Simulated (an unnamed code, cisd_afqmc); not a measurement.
Species: TeCl, charge 1, singlet. With 12 valence electrons, as in O2, the ground state is expected to be a triplet, so this singlet is an excited state; no result for the triplet is given here. TeCl+ (SMILES Cl[Te+]).
B3LYP-D3(BJ)/def2-TZVP minimum from the unnamed code:
```xyz
2

Te     0.0000     0.0000    -0.5524
Cl     0.0000     0.0000     1.6897
```
Charge +1, spin multiplicity 1.

Total energies in def2-SVP, 12 correlated electrons, 14 frozen orbitals. Open shells are spin-unrestricted; no spin-orbit coupling. Cores are frozen in correlated methods (noble-gas shells, and filled d and f shells in the p block). Past Kr the def2 sets carry scalar-relativistic core potentials. AFQMC is phaseless with a CISD trial state; ± is one standard error, without the phaseless bias. Outlying blocks are dropped, and bars are widened where a walk drifts. Over all cases where full CI ran beside it in this data, AFQMC minus full CI had a median of +0.1 mEh and passed +0.4 mEh in a tenth of the cases. Spin-orbit terms, left out, reach several kcal/mol for Br and I, and more for heavier atoms. The T1 diagnostic of ClTe+ (Cl[Te+], singlet) reaches 0.029 in the sets run, but the state is strongly multireference: the largest double amplitude is 0.21 in CCSD and 0.96 in CCSDTQ, so two determinants weigh nearly the same. The coupled-cluster equations may then have other roots, and CCSDTQ serves here as a reference level, not as the exact energy. The restricted determinant of ClTe+ (Cl[Te+], singlet) is unstable towards broken spin symmetry in at least one set run. The spin of ClTe+ (Cl[Te+], singlet) was assumed, and the state is the lowest solution found for it.

The bar of a AFQMC/CISD walk is widened from 0.40 to 0.96 mEh, since its halves differ by 1.93 mEh.

| method | program | energy (Eh) | minus CCSDTQ (mEh) |
|---|---|---|---|
| HF | unnamed code | -725.99516 | 259.54 |
| MP2 | unnamed code | -726.20811 | 46.59 |
| CCSD | unnamed code | -726.23561 | 19.09 |
| CCSD(T) | unnamed code | -726.24606 | 8.64 |
| CCSDT(Q) | unnamed code | -726.25542 | -0.72 |
| CCSDTQ | unnamed code | -726.25470 | 0.00 |
| AFQMC/CISD | cisd_afqmc | -726.2486 ± 0.0010 | 6.1 ± 1.0 |

Rough core times of the unnamed code's runs on a shared machine: CCSD(T) under 20 s, CCSDT(Q) under 20 s, CCSDTQ 4 min.
